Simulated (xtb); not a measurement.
xtb input (GFN2-xTB):

```bash
xtb mol.xyz --gfn 2 --sp --chrg 1 --uhf 1
```
mol.xyz:
```
16

O     -3.57775562    -0.22719140     0.74756502
C     -3.23823042    -0.15243377    -0.63426010
C     -1.85295847    -0.70806830    -0.94101158
C     -0.73059977     0.05207601    -0.23382373
C      0.63246548    -0.56832967    -0.48992375
Se     2.13638436     0.41739256     0.33335725
H     -3.63875186    -1.15568491     0.99722364
H     -3.28087117     0.90940829    -0.88422054
H     -3.99082759    -0.66553476    -1.24472314
H     -1.70003409    -0.67765067    -2.02537029
H     -1.82277026    -1.76735038    -0.65769163
H     -0.93250021     0.07263325     0.83881675
H     -0.72588142     1.09306094    -0.56706080
H      0.67889642    -1.59817519    -0.13910696
H      0.87639924    -0.56948422    -1.55329544
H      1.65725670     0.24549613     1.71487693
```

Output:

```
           -------------------------------------------------
          |                Calculation Setup                |
           -------------------------------------------------

           -------------------------------------------------
          |                 G F N 2 - x T B                 |
           -------------------------------------------------

        Reference                      10.1021/acs.jctc.8b01176
      * Hamiltonian:
        H0-scaling (s, p, d)           1.850000    2.230000    2.230000
        zeta-weighting                 0.500000
      * Dispersion:
        s8                             2.700000
        a1                             0.520000
        a2                             5.000000
        s9                             5.000000
      * Repulsion:
        kExp                           1.500000    1.000000
        rExp                           1.000000
      * Coulomb:
        alpha                          2.000000
        third order                    shell-resolved
        anisotropic                    true
        a3                             3.000000
        a5                             4.000000
        cn-shift                       1.200000
        cn-exp                         4.000000
        max-rad                        5.000000

          ...................................................
          :                      SETUP                      :
          :.................................................:
          :  # basis functions                  40          :
          :  # atomic orbitals                  39          :
          :  # shells                           23          :
          :  # electrons                        37          :
          :  max. iterations                   250          :
          :  Hamiltonian                  GFN2-xTB          :
          :  restarted?                      false          :
          :  GBSA solvation                  false          :
          :  PC potential                    false          :
          :  electronic temp.          300.0000000     K    :
          :  accuracy                    1.0000000          :
          :  -> integral cutoff          0.2500000E+02      :
          :  -> integral neglect         0.1000000E-07      :
          :  -> SCF convergence          0.1000000E-05 Eh   :
          :  -> wf. convergence          0.1000000E-03 e    :
          :  Broyden damping             0.4000000          :
          :  net charge                          1          :
          :  unpaired electrons                  1          :
          ...................................................

 iter      E             dE          RMSdq      gap      omega  full diag
   1    -20.5782715 -0.205783E+02  0.434E+00    4.48       0.0  T
   2    -20.4835782  0.946933E-01  0.442E+00    4.05       1.0  T
   3    -20.5871553 -0.103577E+00  0.298E+00    4.51       1.0  T
   4    -20.6007637 -0.136084E-01  0.178E+00    4.63       1.0  T
   5    -20.6147476 -0.139839E-01  0.662E-01    4.61       1.0  T
   6    -20.6085880  0.615965E-02  0.125E+00    4.58       1.0  T
   7    -20.5980820  0.105059E-01  0.188E+00    4.56       1.0  T
   8    -20.6085989 -0.105169E-01  0.119E+00    4.60       1.0  T
   9    -20.6169109 -0.831199E-02  0.238E-01    4.59       1.0  T
  10    -20.6151804  0.173050E-02  0.584E-01    4.59       1.0  T
  11    -20.6171899 -0.200952E-02  0.123E-01    4.59       1.0  T
  12    -20.6172869 -0.969445E-04  0.812E-03    4.59       3.1  T
  13    -20.6172844  0.251389E-05  0.214E-02    4.59       1.2  T
  14    -20.6172872 -0.287008E-05  0.157E-03    4.59      16.0  T
  15    -20.6172871  0.776600E-07  0.389E-03    4.59       6.4  T
  16    -20.6172872 -0.915363E-07  0.568E-04    4.59      44.0  T
  17    -20.6172872  0.545565E-08  0.106E-03    4.59      23.5  T
  18    -20.6172872 -0.690224E-08  0.199E-04    4.59     125.7  T

   *** convergence criteria satisfied after 18 iterations ***

         #    Occupation            Energy/Eh            Energy/eV
      -------------------------------------------------------------
         1        2.0000           -0.9331584             -25.3925
       ...           ...                  ...                  ...
        13        2.0000           -0.6431476             -17.5009
        14        2.0000           -0.6352754             -17.2867
        15        2.0000           -0.6224151             -16.9368
        16        2.0000           -0.6008012             -16.3486
        17        2.0000           -0.5958507             -16.2139
        18        1.9765           -0.5784646             -15.7408
        19        1.0235           -0.5713815             -15.5481 (HOMO)
        20                         -0.4027822             -10.9603 (LUMO)
        21                         -0.3319343              -9.0324
        22                         -0.1908156              -5.1924
        23                         -0.1453069              -3.9540
        24                         -0.1345991              -3.6626
       ...                                ...                  ...
        39                          0.6638703              18.0648
      -------------------------------------------------------------
                  HL-Gap            0.1685993 Eh            4.5878 eV
             Fermi-level           -0.5310025 Eh          -14.4493 eV

 SCC (total)                   0 d,  0 h,  0 min,  0.022 sec
 SCC setup                      ...        0 min,  0.000 sec (  0.519%)
 Dispersion                     ...        0 min,  0.000 sec (  0.439%)
 classical contributions        ...        0 min,  0.000 sec (  0.136%)
 integral evaluation            ...        0 min,  0.005 sec ( 24.418%)
 iterations                     ...        0 min,  0.012 sec ( 56.532%)
 molecular gradient             ...        0 min,  0.004 sec ( 17.149%)
 printout                       ...        0 min,  0.000 sec (  0.708%)

         :::::::::::::::::::::::::::::::::::::::::::::::::::::
         ::                     SUMMARY                     ::
         :::::::::::::::::::::::::::::::::::::::::::::::::::::
         :: total energy             -20.412165932411 Eh    ::
         :: gradient norm              0.045277152699 Eh/a0 ::
         :: HOMO-LUMO gap              4.587819482969 eV    ::
         ::.................................................::
         :: SCC energy               -20.617273105016 Eh    ::
         :: -> isotropic ES            0.102097883916 Eh    ::
         :: -> anisotropic ES         -0.004371986049 Eh    ::
         :: -> anisotropic XC          0.007346128221 Eh    ::
         :: -> dispersion             -0.008518996043 Eh    ::
         :: repulsion energy           0.205107172606 Eh    ::
         :: add. restraining           0.000000000000 Eh    ::
         :: total charge               1.000000000273 e     ::
         :::::::::::::::::::::::::::::::::::::::::::::::::::::

           -------------------------------------------------
          |                Property Printout                |
           -------------------------------------------------

    * Orbital Energies and Occupations

         #    Occupation            Energy/Eh            Energy/eV
      -------------------------------------------------------------
         1        2.0000           -0.9331584             -25.3925
       ...           ...                  ...                  ...
         7        2.0000           -0.7150736             -19.4581
         8        2.0000           -0.7043204             -19.1655
         9        2.0000           -0.6893772             -18.7589
        10        2.0000           -0.6843200             -18.6213
        11        2.0000           -0.6661451             -18.1267
        12        2.0000           -0.6581960             -17.9104
        13        2.0000           -0.6431476             -17.5009
        14        2.0000           -0.6352754             -17.2867
        15        2.0000           -0.6224151             -16.9368
        16        2.0000           -0.6008012             -16.3486
        17        2.0000           -0.5958507             -16.2139
        18        1.9765           -0.5784646             -15.7408
        19        1.0235           -0.5713815             -15.5481 (HOMO)
        20                         -0.4027822             -10.9603 (LUMO)
        21                         -0.3319343              -9.0324
        22                         -0.1908156              -5.1924
        23                         -0.1453069              -3.9540
        24                         -0.1345991              -3.6626
        25                         -0.1156259              -3.1463
        26                         -0.0735525              -2.0015
        27                         -0.0647090              -1.7608
        28                         -0.0334543              -0.9103
        29                         -0.0132638              -0.3609
        30                          0.0074780               0.2035
       ...                                ...                  ...
        39                          0.6638703              18.0648
      -------------------------------------------------------------
                  HL-Gap            0.1685993 Eh            4.5878 eV
             Fermi-level           -0.5310025 Eh          -14.4493 eV

     #   Z          covCN         q      C6AA      α(0)
     1   8 O        1.654    -0.354    19.976     6.034
     2   6 C        3.674     0.066    19.703     6.361
     3   6 C        3.800    -0.069    21.813     6.650
     4   6 C        3.820    -0.064    21.721     6.633
     5   6 C        3.790    -0.072    21.890     6.663
     6  34 Se       1.905     0.303   225.843    26.186
     7   1 H        0.805     0.324     0.652     1.268
     8   1 H        0.924     0.094     1.838     2.120
     9   1 H        0.924     0.103     1.754     2.071
    10   1 H        0.924     0.074     2.041     2.234
    11   1 H        0.924     0.066     2.129     2.282
    12   1 H        0.924     0.079     1.989     2.205
    13   1 H        0.924     0.078     2.001     2.212
    14   1 H        0.925     0.111     1.685     2.030
    15   1 H        0.925     0.103     1.753     2.071
    16   1 H        0.922     0.156     1.350     1.817

 Mol. C6AA /au·bohr⁶  :       2572.383351
 Mol. C8AA /au·bohr⁸  :      84032.569139
 Mol. α(0) /au        :         78.837782

Wiberg/Mayer (AO) data.
largest (>0.10) Wiberg bond orders for each atom

 ---------------------------------------------------------------------------
     #   Z sym  total        # sym  WBO       # sym  WBO       # sym  WBO
 ---------------------------------------------------------------------------
     1   8 O    1.973 --     2 C    1.027     7 H    0.881
     2   6 C    3.879 --     1 O    1.027     8 H    0.964     3 C    0.961
                             9 H    0.907
     3   6 C    3.981 --     4 C    0.986    11 H    0.971    10 H    0.969
                             2 C    0.961
     4   6 C    3.979 --     5 C    0.986     3 C    0.986    12 H    0.966
                            13 H    0.965
     5   6 C    3.958 --     6 Se   1.048     4 C    0.986    15 H    0.954
                            14 H    0.938
     6  34 Se   2.185 --     5 C    1.048    16 H    0.961
     7   1 H    0.895 --     1 O    0.881
     8   1 H    0.990 --     2 C    0.964
     9   1 H    0.932 --     2 C    0.907
    10   1 H    0.994 --     3 C    0.969
    11   1 H    0.996 --     3 C    0.971
    12   1 H    0.994 --     4 C    0.966
    13   1 H    0.994 --     4 C    0.965
    14   1 H    0.986 --     5 C    0.938
    15   1 H    0.989 --     5 C    0.954
    16   1 H    0.976 --     6 Se   0.961
 ---------------------------------------------------------------------------
Note: The following floating-point exceptions are signalling: IEEE_UNDERFLOW_FLAG IEEE_DENORMAL
normal termination of xtb

Topologies differ in total number of bonds
Writing topology from bond orders to xtbtopo.mol

molecular dipole:
                 x           y           z       tot (Debye)
 q only:       -0.048      -0.661      -0.111
   full:       -0.049      -0.927      -0.179       2.403
molecular quadrupole (traceless):
                xx          xy          yy          xz          yz          zz
 q only:       14.196       7.677      -7.809       7.480      -0.017      -6.387
  q+dip:       12.665       9.750      -6.373       8.010      -1.122      -6.292
   full:       13.028       9.482      -6.865       8.155      -0.861      -6.163

           -------------------------------------------------
          | TOTAL ENERGY              -20.412165932411 Eh   |
          | GRADIENT NORM               0.045277152699 Eh/α |
          | HOMO-LUMO GAP               4.587819482969 eV   |
           -------------------------------------------------

------------------------------------------------------------------------
------------------------------------------------------------------------
 total:
 SCF:
```
